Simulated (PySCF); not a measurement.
Geometry:
| atom | x (Å) | y (Å) | z (Å) |
| --- | --- | --- | --- |
| Mo1 | -0.303 | 0.001 | -0.304 |
| N2 | -0.207 | -0.003 | 2.033 |
| H3 | -1.121 | -0.326 | 2.350 |
| H4 | -0.069 | 0.917 | 2.447 |
| H5 | 0.479 | -0.630 | 2.453 |
| C6 | -0.302 | -0.007 | -2.257 |
| O7 | -0.299 | -0.011 | -3.416 |
| N8 | 2.031 | -0.005 | -0.170 |
| H9 | 2.369 | 0.417 | -1.034 |
| H10 | 2.437 | -0.939 | -0.130 |
| H11 | 2.442 | 0.534 | 0.591 |
| C12 | -2.255 | 0.018 | -0.339 |
| O13 | -3.414 | 0.027 | -0.358 |
| C14 | -0.375 | 2.026 | -0.398 |
| O15 | -0.490 | 3.166 | -0.518 |
| C16 | -0.410 | -2.024 | -0.385 |
| O17 | -0.540 | -3.162 | -0.505 |

Calculated, not measured (PySCF 2.14.0 with density-fitted response routines): coordinates at the PBE0-D3(BJ)/def2-SVP level, NMR shieldings at B3LYP/pcSseg-1 (def2-TZVP on Mo)/GIAO. No solvent, scalar relativity only through the core potential, single conformer, rapidly exchanging positions averaged.

References, each an isolated molecule treated in the same way: 13C (σref 179.24) and 1H (σref 31.38) against TMS; NH3 for 15N (σref 263.54); H2O for 17O (σref 334.04).

| atoms | nucleus | count | δ (ppm) |
| --- | --- | --- | --- |
| C6/C12 | 13C | 2 | 230.5 |
| C14/C16 | 13C | 2 | ? |
| O7/O13 | 17O | 2 | 427.1 |
| O15/O17 | 17O | 2 | 406.7 |
| N2/N8 | 15N | 2 | 0.9 |
| H3/H4/H5/H9/H10/H11 | 1H | 6 | ? |

Complete the table.

Results:


- C14/C16: 213.6 ppm, carbon bonded to Mo, O
- H3/H4/H5/H9/H10/H11: 1.10 ppm, hydrogen on a nitrogen bonded to Mo

Mo is described by an effective core potential, so it has no shielding of its own here; spin–orbit effects on the atoms bonded to it, which can be large, are absent, and the values of these neighbours are rough. The OH or NH signal is concentration- and solvent-dependent in practice; the value given is the gas-phase one. Shifts are as computed, not scaled to solution data. Of 1309 compounds with measured shifts, 239 miss one by over three times the rms of a fit or turn the order of signals round; such compounds aren't used in these exercises. The averaged H atoms aren't alike in the static structure (σ from 29 to 31 ppm); the average presumes fast exchange among these sites. Unscaled 17O shifts of doubly bonded oxygen tend to come out too high, by tens of ppm or more. Experimental scales use liquid or dissolved standards, which lie at an offset from isolated NH3 (liquid NH3: subtract about 20 ppm) and H2O (liquid H2O: subtract about 36 ppm).

Timing: the B3LYP/pcSseg-1 Mo:def2-TZVP NMR shielding run behind this (17 atoms in its input) took 2.4 min on one thread of Intel Xeon at 2.5 GHz, with a peak memory of 1.4 GiB. The host was shared, so the time is rough.
